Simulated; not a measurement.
`C[CH]1[SiH2][GeH2]1`, relaxed with RKS PBE0-D4/def2-TZVP from a PBE-D4/def2-SVP geometry. The force threshold is 0.005 eV/Å; the program also tests the step.

Total charge 0; spin multiplicity 1.

Start:

```xyz
12

C    -0.539   -1.397   -0.625
C    -0.552   -0.113    0.194
Si    0.929    0.395    1.304
Ge    0.223    1.607   -0.551
H    -1.313   -1.384   -1.422
H    -0.727   -2.289    0.012
H     0.438   -1.558   -1.125
H    -1.525    0.091    0.686
H     2.158   -0.460    1.181
H     0.647    0.818    2.717
H     0.954    1.442   -1.902
H    -0.693    2.848   -0.471
```

Problem. How much energy does the relaxation release, and in how many steps? (Best estimate.)

Solution. The calculation gave: 0.04 eV, in 6 steps, 1 of them rejected.

Problem. Which bonds change most? (Estimate.)

Solution. Computed: C2–Si3 from 1.919 to 1.888 Å; Si3–Ge4 from 2.326 to 2.299 Å; Si3–H10 from 1.502 to 1.483 Å; C2–H8 from 1.109 to 1.091 Å.

Problem. Give the relaxed structure. (Estimate.)

Solution. Computed: 
```xyz
12

C    -0.530   -1.384   -0.618
C    -0.546   -0.111    0.202
Si    0.915    0.388    1.288
Ge    0.223    1.592   -0.545
H    -1.286   -1.364   -1.409
H    -0.723   -2.263    0.006
H     0.438   -1.540   -1.101
H    -1.508    0.087    0.677
H     2.125   -0.462    1.171
H     0.645    0.810    2.684
H     0.930    1.425   -1.892
H    -0.682    2.822   -0.463
```

Wall time of a run on this molecule (12 atoms): PBE0-D4/def2-TZVP relaxation, 18 s. It ran on 4 threads of Intel Xeon 6975P-C. The host was shared, so the time is rough. The program was a development build.
